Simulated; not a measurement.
Se IV, 31 electrons, occupied as [Ar] 3d10 4s1.75 4p1 4f0.25 (fractional occupations, a model configuration). Calculated with a radial shooting solver on a logarithmic mesh with Libxc functionals: scalar-relativistic Kohn-Sham, exchange-only LDA, spin-polarised, spherical densities, finite nucleus; open shells are filled with parallel spins first; Fermi nuclear charge, rms radius 4.14 fm.

Normalised radial functions P(r) = r R(r), r in bohr:

r,4f up
0.004819,0.0000
0.005566,0.0000
0.006428,0.0000
0.007483,0.0000
0.008642,0.0000
0.01006,0.0000
0.01162,0.0000
0.01353,0.0000
0.01562,0.0000
0.01819,0.0000
0.021,0.0000
0.02426,0.0000
0.02824,0.0000
0.03261,0.0000
0.03796,0.0000
0.04384,0.0000
0.05104,0.0000
0.05895,0.0000
0.06862,0.0000
0.07925,0.0001
0.09153,0.0001
0.1066,0.0002
0.1231,0.0003
0.1433,0.0005
0.1654,0.0008
0.1926,0.0013
0.2224,0.0020
0.259,0.0030
0.2991,0.0044
0.3454,0.0064
0.4021,0.0094
0.4643,0.0133
0.5406,0.0190
0.6243,0.0265
0.7268,0.0374
0.8394,0.0517
0.9771,0.0722
1.128,0.0984
1.303,0.1325
1.517,0.1784
1.752,0.2313
2.04,0.2951
2.356,0.3591
2.743,0.4232
3.167,0.4722
3.687,0.5018
4.258,0.5000
4.918,0.4636
5.725,0.3890
6.612,0.2955
7.697,0.1930
8.89,0.1110
10.35,0.0517
11.95,0.0206
13.91,0.0062
16.07,0.0015

4f up: eigenvalue -10.305 eV, 0 radial nodes, <r> = 4.48 bohr, 90 % of the charge inside 6.65 bohr.

Cost: the calculation behind this needed 0.2 s on one thread (processor not recorded).
